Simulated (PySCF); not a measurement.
C2H11GeNSi.
SMILES with atom numbers: `[CH3:1][CH2:2][NH:3][SiH2:4][GeH3:5]` (hydrogens: H6, H7, H8 on C1; H9, H10 on C2; H11 on N3; H12, H13 on Si4; H14, H15, H16 on Ge5)

Geometry (PBE0-D3(BJ)/def2-SVP, Å), atoms numbered from 1 in this order:
```
atom  x, y, z in Å
C1    -2.1472   -0.0318    0.5627
C2    -1.0720   -0.3640   -0.4631
N3    -0.2919    0.7678   -0.9167
Si4    1.0768    1.4365   -0.0900
Ge5    2.5813   -0.3112    0.5169
H6    -2.7101   -0.9316    0.8574
H7    -1.7048    0.4064    1.4713
H8    -2.8663    0.6983    0.1576
H9    -0.3804   -1.1122   -0.0362
H10   -1.5324   -0.8602   -1.3358
H11   -0.7976    1.3866   -1.5421
H12    1.7431    2.3873   -1.0323
H13    0.7808    2.2133    1.1658
H14    2.9184   -1.2049   -0.6930
H15    3.8964    0.2867    1.0562
H16    2.0009   -1.2170    1.6227
```

The calculation used core-valence-separated Tamm–Dancoff BHandHLYP/aug-pcX-1 (pcseg-1 on H, def2-SVPD on Si, def2-SVPD on Ge) in PySCF, non-relativistic, gas phase, PBE0-D3(BJ)/def2-SVP geometry. Absolute energies from this functional tend to lie a few eV below measured edges; no shift was applied.

**Question.** Give energies, oscillator strengths and core holes at the N K edge.

**Answer.** 
| E (eV) | f | core hole on | main final orbital |
| --- | --- | --- | --- |
| 399.06 | 0.0111 | N3 | LUMO (58 %) |
| 400.14 | 0.0286 | N3 | LUMO+5 (53 %) |
| 400.49 | 0.0052 | N3 | LUMO+1 (51 %) |
| 400.86 | 0.0087 | N3 | LUMO+6 (39 %) |
| 401.13 | 0.0014 | N3 | LUMO+2 (40 %) |
| 401.28 | 0.0002 | N3 | spread |
| 401.39 | 0.0032 | N3 | LUMO+3 (48 %) |

The first line with a tenth or more of the strongest one's intensity is at 399.06 eV (f = 0.011), with the hole on N3 (silicon-bound nitrogen). The strongest listed is at 400.14 eV (f = 0.029; N3).

**Question.** What does the C 1s absorption edge look like?

**Answer.** 
| E (eV) | f | core hole on | main final orbital |
| --- | --- | --- | --- |
| 285.27 | 0.0095 | C1 | LUMO (62 %) |
| 285.94 | 0.0253 | C1 | LUMO+1 (30 %) |
| 286.06 | 0.0272 | C1 | LUMO+3 (40 %) |
| 286.25 | 0.0181 | C2 | LUMO (71 %) |
| 286.35 | 0.0011 | C1 | LUMO+2 (65 %) |
| 286.88 | 0.0334 | C2 | LUMO+5 (50 %) |
| 286.90 | 0.0062 | C1 | LUMO+1 (53 %) |
| 287.18 | 0.0083 | C2 | LUMO+1 (61 %) |
| 287.23 | 0.0029 | C1 | LUMO+4 (37 %) |
| 287.42 | 0.0043 | C1 | spread |
| 287.58 | 0.0016 | C1 | LUMO+8 (31 %) |

The first line with a tenth or more of the strongest one's intensity is at 285.27 eV (f = 0.010), with the hole on C1 (methyl carbon). The strongest listed is at 286.88 eV (f = 0.033; C2).

Roots within 0.03 eV whose holes lie on the same, on equivalent or on shared atoms are summed into one line, and the highest roots are left out, as the search may have cut off their partners. Final orbitals are the ground state's empty Kohn–Sham orbitals.

**Question.** What length of transition dipole belongs to the line at 399.06 eV?

**Answer.** From f = (2/3) ΔE |μ|² in atomic units, with ΔE = 14.665 Eh and f = 0.0111: |μ| = 0.034 au = 0.09 D.

Only the lowest roots of each edge were sought. The BHandHLYP/aug-pcX-1 (pcseg-1 on H, def2-SVPD on Si, def2-SVPD on Ge) calculation is non-relativistic and has no spin–orbit coupling, an omission that weighs most on germanium.

One conformer stands for the species.

Cost: the PySCF run behind this (16 atoms in its input) needed 27 s (wall time) on one thread (processor not recorded).
